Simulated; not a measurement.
The numbers below are computed, except where a source is named.
Q: These are the eigenvalues of the occupied orbitals of an atom or ion with whole-number occupations (eV). Code: a radial shooting solver on a logarithmic mesh with Libxc functionals. Model: Dirac Kohn-Sham, PBEsol, spin-unpolarised, spherical densities, finite nucleus; Fermi nuclear charge, rms radius of each element as measured or else 0.836 A^(1/3) + 0.57 fm.

| orbital | eigenvalue |
|---|---|
| 1s1/2 | -124100.4 |
| 2s1/2 | -25212.00 |
| 2p1/2 | -24436.61 |
| 2p3/2 | -20178.60 |
| 3s1/2 | -8072.434 |
| 3p1/2 | -7719.008 |
| 3p3/2 | -6716.397 |
| 3d3/2 | -6158.094 |
| 3d5/2 | -5956.650 |
| 4s1/2 | -3522.874 |
| 4p1/2 | -3363.426 |
| 4p3/2 | -3049.895 |
| 4d3/2 | -2801.055 |
| 4d5/2 | -2738.803 |

Which element is it, and in what charge state? The configuration may be excited. Open shells, if any, fill j = l - 1/2 first.

A: Z = 94, plutonium, charge +48: Pu48+ in [Kr] 4d10. The list shows which subshells hold electrons but not how many an open one holds; the 1s level, -4560.6 hartree, gives Z - s = 95.5 by -(Z - s)^2/2, which with screening and relativity narrows Z to a few neighbours, and the depths of the outer levels then fix element, charge and occupations together.

The run behind this took 0.13 s of wall time on one thread (processor not recorded).
